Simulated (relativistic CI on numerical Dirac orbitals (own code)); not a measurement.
## One change at a time: Fr XLV

Base calculation: Dirac-Coulomb-Breit CI, orbitals from a KLI potential per configuration, QED by a radiative potential, unscaled Slater integrals.

Configurations in the expansion (outside the closed core [Ar] 3d10): 4s2.4p6.4d7, 4s2.4p6.4d6.4f, 4s2.4p5.4d8, 4s.4p6.4d8, 4s2.4p5.4d7.4f, 4s.4p6.4d7.4f, 4s2.4p6.4d6.5s, 4s2.4p6.4d5.4f.5s, 4s2.4p6.4d6.5p, 4s2.4p5.4d7.5s, 4s2.4p6.4d6.5f, 4p6.4d8.4f, 4s2.4p6.4d5.5s.5p, 4s.4p6.4d7.5s, 4s2.4p6.4d6.6s, 4p6.4d9, 4p5.4d10, 4p5.4d9.4f, 4s2.4p6.4d5.5s2, 4s2.4p6.4d4.4f.5s2, 4s2.4p5.4d5.4f.5s2, 4s.4p6.4d5.4f.5s2, 4p6.4d8.5s, 4p5.4d9.5s, 4p5.4d8.4f.5s, 4p6.4d7.5s2, 4p6.4d6.4f.5s2, 4p5.4d8.5s2, 4p5.4d7.4f.5s2. Double excitations out of closed p, d and f shells are left out; levels of such configurations are missing from the list, as are those of other unlisted configurations, and high levels can miss mixing partners.

Variants: (1) configuration mixing switched off; (2) only the first 3 configurations. Shifts of the energy above 4s2.4p6.4d7 4F_9/2, in cm⁻¹, for the lowest level and the first level of each name with at least 55 % of one term (blank where a level changes its place among those of its configuration and J or its character, or is not in the variant):

| Level | Base | Δ(1) | Δ(2) |
| --- | --- | --- | --- |
| 4s2.4p6.4d7 4F_9/2 | 0 | 0 | 0 |
| 4s2.4p6.4d7 4F_7/2 | 320296 | -1584 | -1584 |
| 4s2.4p6.4d7 4P_5/2 | 370426 | -2684 | -2684 |
| 4s2.4p6.4d7 2H_11/2 | 383831 | +1123 | +1123 |
| 4s2.4p6.4d7 2F_7/2 | 413613 | -1141 | -1141 |
| 4s2.4p6.4d7 2F_5/2 | 430489 | -2126 | -2126 |
| 4s2.4p6.4d7 2D_3/2 | 512414 | -7688 | -7688 |
| 4s2.4p6.4d7 4F_5/2 | 673535 | -4044 | -4044 |
| 4s2.4p6.4d7 2H_9/2 | 710284 | -1190 | -1190 |
| 4s2.4p5.4d8 4G°_11/2 | 2089518 | -741 | -27665 |

At this charge energies of transitions that change n are usually good to better than 1 %, and those within a shell (Δn = 0) to a few per cent.

Ionisation energy from the two ground configurations alone: base 2317.18 eV. The NIST ASD value (theoretical) is 2317 eV.

LS names give the leading component of a level, which can be under half, so a name can repeat, a term be missing and a line seem to break the LS rules.

Timing: 3 timed runs behind this took 0.78 to 17 s of wall time each, on one thread of Intel Xeon Platinum 8375C (Ice Lake). The hosts were shared with other jobs.
